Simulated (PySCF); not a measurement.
Compound: C3H10OSi4.
Atom-mapped SMILES: `[CH:1]#[C:2][Si@@H:3]1[SiH2:4][SiH2:5][CH2:6][Si@@H:7]1[OH:8]`

NICS is the negative of the GIAO shielding at a point without a nucleus: at the ring centre (0) and 1 Å above and below it (1); zz is the component along the ring normal. Level: GIAO PBE0/pcSseg-1 (PySCF, non-relativistic, gas phase) on the GFN2-xTB geometry, one conformer.

Ring bond lengths (Å), with Mayer bond orders in brackets: Si3–Si4 2.343 (0.84), Si4–Si5 2.325 (0.88), Si5–C6 1.913 (0.91), C6–Si7 1.918 (0.85), Si7–Si3 2.328 (0.83).

**Question.** What do the NICS probes read (ppm)?

**Answer.** 
| ring | type | NICS(0) | NICS(1), two faces | NICS(1)zz, two faces | rms pucker (Å) | centre to ring atoms, mean (Å) |
| --- | --- | --- | --- | --- | --- | --- |
| Si3–Si4–Si5–C6–Si7 | 5-membered ring with 4 Si; formal bonds all single | -2.1 | -3.1 / -2.0 | -0.2 / 3.6 | 0.20 | 1.82 |

**Question.** What do they say, and how far can they be read as aromaticity?

**Answer.** 
- Si3–Si4–Si5–C6–Si7: mean NICS(1)zz 1.7 ppm, near zero. Si3, Si4, Si5, C6, Si7 have four or more neighbours, and the NICS criterion for π rings isn't applied. The two faces differ by 3.8 ppm, so no symmetry operation interchanges them.

**Question.** At the second NICS(1) probe listed for ring Si3–Si4–Si5–C6–Si7, 1 Å off the ring, what do the in-plane components average?

**Answer.** The isotropic value is a third of the trace: (3 × -2.0 − (3.6))/2 = -4.8 ppm.

**Question.** Give the inner angles of the rings and the Hirshfeld charges of the ring atoms.

**Answer.** 
- Si3–Si4–Si5–C6–Si7: Si3 101.5° (+0.185 e), Si4 100.8° (+0.145 e), Si5 104.6° (+0.242 e), C6 115.9° (-0.256 e), Si7 103.1° (+0.334 e); sum 526.0° against 540° for a flat convex ring.

**Question.** How shielded are the nuclei of the rings and their hydrogens (means over atoms taken as equivalent)?

**Answer.** 
```csv
atoms,environment,σ isotropic (ppm),"principal values of the symmetric part, first atom (ppm)"
Si3,SiH silicon,461.7,"425.4, 472.8, 487.0"
Si4,SiH2 silicon,468.9,"446.8, 461.7, 498.3"
Si5,SiH2 silicon,429.2,"399.7, 414.3, 473.7"
C6,sp3 carbon bound to silicon,187.2,"171.1, 191.3, 199.2"
Si7,oxygen-bound silicon,346.1,"280.0, 350.5, 407.9"
H on Si3,Si–H hydrogen,27.50,"23.5, 25.3, 33.8"
H on Si4,Si–H hydrogen,28.14,"24.4, 25.7, 34.2"
H on Si4,Si–H hydrogen,28.31,"24.4, 25.6, 35.0"
H on Si5,Si–H hydrogen,27.45,"23.6, 25.0, 33.7"
H on Si5,Si–H hydrogen,27.84,"24.0, 25.5, 33.9"
H on C6,methylene hydrogen,31.72,"27.8, 29.4, 38.0"
H on C6,methylene hydrogen,30.82,"25.2, 28.2, 39.0"
H on Si7,Si–H hydrogen,26.27,"22.8, 25.1, 31.0"
```

Time: 2.5 min wall, 1.9 min CPU; peak memory 1.0 GiB. Hardware: one thread, Intel Xeon at 2.50 GHz (x86_64), no GPU, shared host. This is the whole shielding run at PBE0/pcSseg-1, SCF included.
